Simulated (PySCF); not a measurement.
Someone meant to run PySCF with MP2/6-31G on boron oxyfluoride (BFO), singlet, geometry from GFN2-xTB.

The PySCF input:
```python
from pyscf import gto, scf, mp

mol = gto.M(
    atom='''
F    -0.000000   -0.000000   -1.189254
B     0.000000    0.000000    0.092502
O     0.000000    0.000000    1.280097
''',
    basis='6-31g',
    charge=1,
    spin=0,
    verbose=4,
)

mf = scf.RHF(mol)
mf.kernel()

pt = mp.MP2(mf)
pt.kernel()
print('E(MP2) = %.10f' % pt.e_tot)
```

What the program printed (banner, timings and long lists left out):

```
Traceback (most recent call last):
  File "input.py", line 3, in <module>
  File "site-packages/pyscf/gto/mole.py", line 119, in M
  File "site-packages/pyscf/gto/mole.py", line 2604, in build
  File "site-packages/pyscf/gto/mole.py", line 2392, in nelec
RuntimeError: Electron number 21 and spin 0 are not consistent
Note mol.spin = 2S = Nalpha - Nbeta, not 2S+1
```

Find the mistake and give the fix.

The charge was typed as 1. The program stops before any SCF cycle: `RuntimeError: Electron number 21 and spin 0 are not consistent`. Mend: charge=0.
```diff
     basis='6-31g',
-    charge=1,
+    charge=0,
     spin=0,
```
The mended run converges to -199.30582 Eh.
